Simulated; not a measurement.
`C[CH](C)[Zn][F]` + CH₄ → `[CH3][Zn][F]` + propane at 700 K and 1 bar (formal exchange of groups at a Zn–C bond).

Gas-phase electronic energies from the program, PBE0-D4/def2-TZVP geometries. CCSD(T)/CBS adds triple-zeta CCSD(T) − MP2 to the extrapolated MP2 energy (def2 sets, frozen cores). This one scheme is used for every species. Scalar relativity is left out up to krypton. One conformer a species, not always the lowest.

```json
{"species": "`C[CH](C)[Zn][F]`", "CCSD(T)/CBS energy (Eh)": "-1996.57851", "H − E (kJ/mol)": "329.3", "S (J/(mol·K))": "472.5"}
{"species": "CH₄", "CCSD(T)/CBS energy (Eh)": "-40.46206", "H − E (kJ/mol)": "145.9", "S (J/(mol·K))": "224.0"}
{"species": "`[CH3][Zn][F]`", "CCSD(T)/CBS energy (Eh)": "-1918.06698", "H − E (kJ/mol)": "145.8", "S (J/(mol·K))": "346.6"}
{"species": "`CCC`", "CCSD(T)/CBS energy (Eh)": "-118.98051", "H − E (kJ/mol)": "329.4", "S (J/(mol·K))": "356.3"}
```

H − E and S are ideal-gas, rigid-rotor, harmonic terms from PBE0-D4/def2-TZVP, for one conformer and one mirror image of each species. 1 Eh = 2625.50 kJ/mol, R = 8.31446 J/(mol·K).

Problem. By hand: ΔE, ΔH, ΔS and ΔG.

Solution. ΔE = (-1918.06698) + (-118.98051) − (-1996.57851) − (-40.46206) = -0.00692 Eh = -18.2 kJ/mol. Δ(H − E) = 145.8 + 329.4 − 329.3 − 145.9 = 0.0, so ΔH = -18.2 kJ/mol. ΔS = 346.6 + 356.3 − 472.5 − 224.0 = 6.4 J/(mol·K). ΔG = -18.2 − 700 × (6.4)/1000 = -22.7 kJ/mol.

Problem. By hand: the equilibrium constant, and the temperature at which ΔG would vanish if ΔH and ΔS stayed fixed.

Solution. log₁₀ K = −ΔG/(RT ln 10) = 1.7. ΔH and −TΔS have one sign here, so there is no such temperature.

The number of gas molecules stays the same, so ΔS is small and ΔH decides. A doubt of 5 kJ/mol in ΔE shifts log₁₀ K by 0.4 here. Other conformers and mirror images would add mixing entropy, several J/(mol·K) or more a flexible species. These are equilibria of isolated gas molecules and say nothing of rates. Largest T1 diagnostic: 0.016 (customary marks: 0.02 for closed shells, 0.045 for open ones).

ΔS is within the doubt of such terms, so its sign, and with it that verdict, could turn.

Wall-clock times of runs on species here (5 to 12 atoms): PBE0-D4/def2-TZVP relaxation (4 runs), 0.85 to 19 s each; PBE0-D4/def2-TZVP vibrational analysis (4 runs), 1.7 s to 2.6 min each. They ran on 2 to 8 threads of Arm Neoverse V1 or Intel Xeon 6975P-C (where recorded). Some hosts were shared, so the times are rough. The program was a development build.
